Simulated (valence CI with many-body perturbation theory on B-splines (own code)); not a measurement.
Which ion has this spectrum?

A relativistic CI+MBPT calculation for an atom or ion with 81 electrons gives these levels (cm⁻¹):

```tsv
J	Parity	E	g
9/2	odd	0.0	0.82
3/2	odd	29188	0.81
5/2	odd	48979	0.81
11/2	odd	83834	0.98
9/2	odd	99782	1.00
5/2	odd	110068	1.00
3/2	odd	110768	1.26
13/2	odd	111410	1.00
7/2	odd	112710	0.99
7/2	odd	125397	1.07
15/2	odd	126180	1.02
5/2	odd	133624	1.09
1/2	odd	134276	0.23
3/2	odd	134425	1.05
```

The energies are calculated, and their last digits are not significant.

Problem. Which is it?
A. Lv35+
B. Og37+
C. Ts36+
D. Nh32+

Solution. A. Lv35+, ground level (5f5/2^3) J=9/2.

Cost: the calculation behind this took 1.8 min on one thread of Intel Xeon at 2.3 GHz. The host was shared with other jobs, which can slow a run.
